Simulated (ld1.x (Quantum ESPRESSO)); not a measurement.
**tin: TM pseudisation with LDA (PZ), fully relativistic reference atom.**

ld1.x (Quantum ESPRESSO) 7.5 input, shortened:

```
&input
   title='Sn', zed=50., rel=2, dft='PZ', iswitch=3,
   config='[Kr] 4d10 5s1.5 5p2.5', rel_dist='average'
 /
 &inputp
   pseudotype=2, tm=.true., lloc=2,
   nlcc=.false.
 /
3
5S  1  0   1.50   0.00  1.70  1.70  0.0
5P  2  1   2.50   0.00  0.95  0.95  0.0
4D  3  2  10.00   0.00  1.25  1.25  0.0
 &test
   configts(1)='4d10 5s1.5 5p2.5'
 /
```

Open shells are filled in proportion to 2j + 1 (rel_dist='average').

(1) Does this generation succeed?

Answers

(1) No. ld1.x (Quantum ESPRESSO) 7.5 stopped with "run_pseudo: Errors in PS-KS equation": the pseudo-atom solver did not find the valence states with the expected number of nodes, which is the usual sign of a ghost state. The 5p radius of 0.95 bohr lies inside the outermost node of the all-electron wave at 1.09 bohr. Before that it printed "Warning: n=2, l=1 expected 0 nodes, found 1".

The calculation behind this lasted 0.87 s of wall time on one thread (processor not recorded).
